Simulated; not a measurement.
Input file:

```yaml
crystal:
  periodic: [false, false, false]
  atoms:
    - { symbol: "N", position_ang: [-1.1019, 1.3386, 0.2666] }
    - { symbol: C, position_ang: [-0.8552, -0.0137, -0.0692] }
    - { symbol: B, position_ang: [0.408, -0.5643, 0.7027] }
    - { symbol: C, position_ang: [1.177, -0.7487, -0.7348] }
    - { symbol: S, position_ang: [-0.2488, -0.1691, -1.7786] }
    - { symbol: H, position_ang: [-2.09157, 1.49874, 0.58605] }
    - { symbol: H, position_ang: [-0.91594, 2.01488, -0.52483] }
    - { symbol: H, position_ang: [-1.7013, -0.6394, 0.0928] }
    - { symbol: H, position_ang: [0.7586, -0.7313, 1.8823] }
    - { symbol: H, position_ang: [2.0079, -0.1231, -0.8251] }
    - { symbol: H, position_ang: [1.3099, -1.8284, -0.9138] }
basis:
  gaussian: { orbitals: def2-SVP }
hamiltonian:
  xc: pbe
  dispersion: d4
relax:
  f_tol: 0.015
  max_steps: 40
```

Launched with:

```bash
$ dft run input.yaml --threads 2 --pin off --max-ram 3072MiB --backend cpu --events-out ev --progress --plain --runs-dir out
```

Hardware: 2 threads of Intel(R) Xeon(R) Platinum 8375C CPU @ 2.90GHz (Ice Lake), with other jobs on the host.

**Question.** Roughly how long does this run take, and how much memory?

**Answer.** 36 s, with a peak of 0.17 GiB, for 23 ionic steps.
